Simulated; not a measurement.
**What each rung costs, and what it gives**

Saddle point of C2H10BN, singlet (C₂H₇B ([BH2][CH2][CH3]) + NH₃ → BNH₄ ([BH2][NH2]) + C₂H₆ (CC); bonds formed: C2–H6; dative contacts that become bonds: B1–N7; bonds broken: B1–C2, H6–N7), PBE0-D4/def2-TZVP structure:

| atom | x (Å) | y (Å) | z (Å) |
| --- | --- | --- | --- |
| B1 | 0.2112 | 1.2075 | -0.1090 |
| C2 | 0.6076 | -0.4407 | 0.5552 |
| C3 | -0.5599 | -1.3457 | 0.9166 |
| H4 | 1.2317 | 1.8381 | -0.0509 |
| H5 | -0.7147 | 1.5624 | 0.5697 |
| H6 | 0.2830 | -0.0454 | -0.7158 |
| N7 | -0.1758 | 0.8505 | -1.5964 |
| H8 | 1.0261 | 0.0408 | 1.4407 |
| H9 | 1.4456 | -1.0133 | 0.1330 |
| H10 | -0.2576 | -2.1588 | 1.5812 |
| H11 | -1.3451 | -0.7753 | 1.4176 |
| H12 | -1.0053 | -1.8040 | 0.0281 |
| H13 | -1.1518 | 0.8584 | -1.8423 |
| H14 | 0.4046 | 1.2257 | -2.3279 |

Barriers are electronic and count from the start structure reached by relaxing down the imaginary mode.

Program: an electronic-structure code. Basis: as named in each row. Cores are frozen in the correlated methods. B3LYP uses VWN-RPA correlation. Extrapolation: Hartree–Fock as exp(−7.88 √X), correlation as X^−2.97.

Times are rough, for one single point on 4 threads of a shared host (AMD EPYC).

The estimate by CCSD(T) at an estimated basis limit (MP2 extrapolated from triple and quadruple zeta, plus CCSD(T) − MP2 in triple zeta) is 43.66 kcal/mol.

```tsv
method	basis	time (s)	barrier (kcal/mol)	method less estimate
HF	STO-3G	under 1	78.44	34.79
PBE-D4	STO-3G	under 1	51.64	7.98
SPW92	def2-SVP	1	33.28	-10.37
B3LYP-D4	6-31G	1	45.04	1.39
PBE-D4	def2-SVP	2	36.62	-7.03
PBE0-D4	def2-SVP	2	40.28	-3.38
SPW92	def2-TZVPP	3	34.12	-9.54
BLYP-D4	def2-TZVPP	4	40.16	-3.49
PBE-D4	def2-TZVPP	4	37.17	-6.49
B3LYP-D4	def2-TZVPP	4	42.45	-1.21
BHLYP-D4	def2-TZVPP	5	46.50	2.84
PBE0-D4	def2-TZVPP	6	40.43	-3.23
CAM-B3LYP-D4	def2-TZVPP	6	43.12	-0.53
r2SCAN-D4	def2-TZVPP	6	39.71	-3.94
r2SCAN0-D4	def2-TZVPP	8	41.90	-1.76
wB97M-V	def2-SVP	8	42.15	-1.51
RPA on PBE	def2-TZVPP	10	44.22	0.57
B2PLYP	def2-TZVPP	11	43.08	-0.57
PBE-QIDH	def2-TZVPP	11	42.82	-0.84
wB97X-V	def2-TZVPP	13	42.95	-0.71
B97M-V	def2-TZVPP	14	43.40	-0.25
wB97M-V	def2-TZVPP	14	42.66	-1.00
CCSD(T)	def2-SVP	25	46.74	3.08
MP2	def2-QZVPP	54	42.13	-1.53
CCSD(T)	def2-TZVPP	240	44.42	0.76
```

All methods are single points on the PBE0-D4 structures.

T1 diagnostic: at most 0.011.

The step is the kind of exchange with an N–H group that builds nitride films in atomic layer and chemical vapour deposition.

Labels in which every atom is bracketed show which atoms are joined, not bond orders.
